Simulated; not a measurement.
Consider the ligand exchange at a Zr–C bond: `[CH3][Zr]([OH])([OH])[F]` + H–F → `[OH][Zr]([OH])([F])[F]` + CH₄.

Gas-phase electronic energies from the program, PBE0-D4/def2-TZVP geometries. CCSD(T)/CBS adds triple-zeta CCSD(T) − MP2 to the extrapolated MP2 energy (def2 sets, frozen cores). This one scheme is used for every species. DFT in def2-TZVPP. def2 core potentials past Kr. For Zr outer-core shells are correlated without core-valence functions, which leaves a few kJ/mol of doubt a bond. Each species was taken in one conformer, which may not be the lowest.

| level | ΔE (kcal/mol) |
| --- | --- |
| r2SCAN0 | -55.6 |
| MP2/def2-QZVPP | -53.2 |

Q: What does CCSD(T)/CBS give? (An estimate is asked.)

A: the program gave: -52.7 kcal/mol. The listed levels differ from it by -2.9, -0.5 kcal/mol.

Q: What do rigid-rotor, harmonic-oscillator terms from PBE0-D4/def2-TZVP frequencies (298.15 K, 1 bar) make of the CCSD(T)/CBS value? (Estimate.)

A: the program gave: ΔZPE = +1.8 kcal/mol, ΔH = -51.4 kcal/mol, ΔS = -16 J/(mol·K), ΔG = -50.3 kcal/mol.

Largest T1 diagnostic among the species: 0.017.

The D4 term adds +1.3 kcal/mol with B3LYP and +0.7 kcal/mol with PBE0; it sums over pairs of atoms, weighted by their polarisabilities, and B3LYP, whose exchange is more repulsive, gets the larger term. From r2SCAN to r2SCAN0 (25 % exact exchange), in def2-TZVPP and without D4, ΔE moves by +1.2 kcal/mol.

CCSD(T)/CBS has its own doubt, a few kJ/mol and more with outer-core shells, so smaller differences from it don't rank the levels.

B3LYP here is the variant with VWN-RPA as its local correlation; programs differ in this.

Wall-clock times of runs on species here (2 to 10 atoms): PBE0-D4/def2-TZVPP single point (4 runs), 0.15 to 2 s each on 2 to 4 threads; PBE0-D4/def2-TZVP relaxation (4 runs), 0.76 to 25 s each on 2 to 4 threads; MP2/def2-QZVPP single point (2 runs), 6 to 10 s each on 4 threads; CCSD(T)/def2-TZVPP single point (4 runs), 0.25 s to 2.5 min each on 2 to 4 threads. They ran on AMD EPYC 9R45 or Arm Neoverse V1 (where recorded). Some hosts were shared with other jobs. The program was a development build.
